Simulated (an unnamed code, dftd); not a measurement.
Species: SiH$_{3}$F, charge 0, singlet. SiH3F (fluorosilane, SMILES F[SiH3]).
B3LYP-D3(BJ)/def2-TZVP minimum from the unnamed code:
```
Si
F 1 1.6061
H 1 1.4771 2 108.27
H 1 1.4771 3 110.64 2 -118.50
H 1 1.4771 3 110.64 4 -122.99
```

Quantity: enthalpy of formation at 298 K (by atomisation, with harmonic B3LYP-D3(BJ) thermal terms and the atoms' measured values of the G2/97 table; no spin-orbit terms), in kJ/mol. UHF or UKS for unpaired electrons; spin-orbit terms are left out. Correlated methods leave the cores frozen. Rows without X2C or -DK are non-relativistic. CBS(X,Y): correlation extrapolated as X^-3, Hartree-Fock from the larger set (Q,5: extrapolated as (X+1)exp(-9√X)). A bracket is a step between two methods taken in the basis named. Functionals run without relativity, which enters their misses. 'core' is core correlation in cc-pwCVTZ (1s frozen past Ne), 'X2C' scalar relativity in cc-pVTZ-DK, both at CCSD(T). For partners of very few electrons the exact lower level stands in for a higher one.

```
level                                                                                                                          program  enthalpy of formation at 298 K (kJ/mol)  difference against the last row
----------------------------------------------------------------------------------------------------------------------  --------------  ---------------------------------------  -------------------------------
HF/cc-pV(T+d)Z                                                                                                                 unnamed                                      3.6                            366.9
r2SCAN-D4/def2-TZVPD                                                                                                   unnamed + dftd4                                   -347.8                             15.5
B3LYP/def2-TZVPD                                                                                                               unnamed                                   -344.6                             18.7
CAM-B3LYP-D4/def2-TZVPD                                                                                                unnamed + dftd4                                   -365.4                             -2.1
wB97X-V/def2-TZVPD                                                                                                             unnamed                                   -364.0                             -0.7
CCSD/cc-pV(D+d)Z                                                                                                               unnamed                                   -214.3                            149.0
CCSD/cc-pV(5+d)Z                                                                                                               unnamed                                   -348.4                             14.9
CCSD/CBS(cc-pV(T+d)Z,cc-pV(Q+d)Z)                                                                                              unnamed                                   -356.9                              6.4
CCSD/CBS(cc-pV(Q+d)Z,cc-pV(5+d)Z)                                                                                              unnamed                                   -355.0                              8.3
CCSD(T)/cc-pV(5+d)Z                                                                                                            unnamed                                   -361.7                              1.6
CCSD(T)/CBS(cc-pV(T+d)Z,cc-pV(Q+d)Z)                                                                                           unnamed                                   -370.7                             -7.4
CCSDT(Q)/cc-pV(D+d)Z                                                                                                           unnamed                                   -222.8                            140.5
CCSDT(Q)/cc-pV(T+d)Z                                                                                                           unnamed                                   -322.1                             41.2
CCSDTQ/cc-pV(D+d)Z                                                                                                             unnamed                                   -222.7                            140.6
CCSD(T)/CBS(cc-pV(Q+d)Z,cc-pV(5+d)Z) + [CCSDT(Q) - CCSD(T)]/cc-pV(T+d)Z + [CCSDTQ - CCSDT(Q)]/cc-pV(D+d)Z + core + X2C         unnamed                                   -363.3                              0.0
```
